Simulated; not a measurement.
Trial structure: BeH2 (intended: bonds Be1–H2, Be1–H3), all coordinates scaled by 1.25.

```xyz
3

Be     0.0000     0.0000     0.0000
H      0.6674    -0.8856     1.1532
H     -0.6674     0.8856    -1.1532
```
Charge 0, spin multiplicity 3 (an excited state; the ground state of BeH2 is a singlet).

Level of theory: frozen-core CCSD(T)/def2-TZVP, unrestricted as run.

Convergence was not reached. Cause: geometry relaxation stalled after 92 steps at max|allowed force component| = 9.10e-1 eV/Å: a line search along the steepest descent rejected every trial down to a displacement of 9.8e-6 Å, where the energy changed by +1.51e0 eV against the -1.86e-5 eV the forces predict. The energy disagrees with the forces at that scale: it jumps back and forth between about -15.654 and -15.598 Eh.

It made 92 energy evaluations.
